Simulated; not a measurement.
Reaction (cleavage of the Si–Si bond): `CC(=O)[SiH2][SiH3]` + `[OH][Sc]([Cl])[O][SiH3]` → `[SiH3][O][Sc]([Cl])[O][SiH3]` + `CC(=O)[SiH3]`

Calculated with an electronic-structure code (gas phase, PBE0-D4/def2-TZVP geometries, no zero-point term in ΔE). CCSD(T)/CBS adds triple-zeta CCSD(T) − MP2 to the extrapolated MP2 energy (def2 sets, frozen cores). Functionals use def2-TZVPP. For Sc outer-core shells are correlated without core-valence functions, which leaves a few kJ/mol of doubt a bond. Scalar relativity is left out up to krypton. One conformer a species, not always the lowest.

```json
{"level": "B97M-V", "ΔE (kJ/mol)": "-97.4"}
{"level": "ωB97X-V", "ΔE (kJ/mol)": "-99.4"}
{"level": "PBE0", "ΔE (kJ/mol)": "-86.2"}
{"level": "HF/CBS(def2)", "ΔE (kJ/mol)": "-135.7"}
```

Task: What does CCSD(T)/CBS give? (Best estimate.)

Result: the program gave: -105.0 kJ/mol. The listed levels differ from it by 7.6, 5.6, 18.8, -30.7 kJ/mol.

Largest T1 diagnostic among the species: 0.015.

Leaving LDA and LC-ωPBE aside and taking each functional with its dispersion term where it has one, the values, not all of them listed here, spread over 36.6 kJ/mol, from BHLYP-D4 to PBE-D4. From r2SCAN to r2SCAN0 (25 % exact exchange), in def2-TZVPP and without D4, ΔE moves by −3.4 kJ/mol. The D4 term adds +3.2 kJ/mol with B3LYP and +1.8 kJ/mol with PBE0; it sums over pairs of atoms, weighted by their polarisabilities, and B3LYP, whose exchange is more repulsive, gets the larger term.

CCSD(T)/CBS has its own doubt, a few kJ/mol and more with outer-core shells, so smaller differences from it don't rank the levels.

B3LYP here is the variant with VWN-RPA as its local correlation; programs differ in this.

Wall times of runs on species here (9 to 13 atoms): PBE-D4/def2-TZVPP single point (4 runs), 1.2 to 20 s each on 2 to 4 threads, plus one NVIDIA H100 GPU for one of the runs; PBE0-D4/def2-TZVP vibrational analysis (4 runs), 57 s to 4.3 min each on 2 to 4 threads, plus one NVIDIA H100 GPU for one of the runs. They ran on various AMD EPYC, Arm Neoverse and Intel Xeon processors (where recorded). Some hosts and some GPUs were shared, and the program was a development build.
